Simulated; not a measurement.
Family: Si29H36 with surface Si-H replaced by Si-OH. All species are isolated molecules in the gas phase. Each species was relaxed from one start; no search for lower structures was made at this level. All members: neutral, multiplicity 1. Level: PBE-D3(BJ)/def2-SVP.  The removal energy is E(N − 1 electrons) − E(N electrons) at the parent's geometry; ε(HOMO) is measured against the vacuum level.

| species | −ε(HOMO) (eV) | vertical ionisation energy (Delta-SCF) (eV) |
|---|---|---|
| Si29H24(OH)12 nanodot, groups spread as far apart as possible | 5.50 | 6.87 |
| Si29H27(OH)9 nanodot, groups spread as far apart as possible | 5.52 | 7.00 |
| Si29H30(OH)6 nanodot, groups spread as far apart as possible | 5.70 | withheld |
| Si29H32(OH)4 nanodot, groups spread as far apart as possible | 5.95 | 7.29 |
| Si29H34(OH)2 nanodot, groups spread as far apart as possible | 5.98 | 7.39 |
| Si29H35(OH)1 nanodot, groups spread as far apart as possible | 6.02 | 7.45 |
| Si29H36 nanodot | 6.21 | 7.55 |

Task: Fit vertical ionisation energy (Delta-SCF) = a + b·x to the 6 complete rows by least squares, with x = −ε(HOMO) in eV. Give a, b and the rms residual, and predict the withheld value.

Result: Means of the 6 rows: x̄ = 5.8633, ȳ = 7.2583 eV. Σ(x − x̄)² = 0.41573 and Σ(x − x̄)(y − ȳ) = 0.37903, so b = 0.912 and a = ȳ − b·x̄ = 1.911 eV. The rms residual is 0.045 eV. At x = 5.7 the line gives 7.11 eV. The run for Si29H30(OH)6 nanodot, groups spread as far apart as possible gave 7.18 eV, so the line is off by 0.07 eV, within twice the rms residual.

Codes: unnamed code.
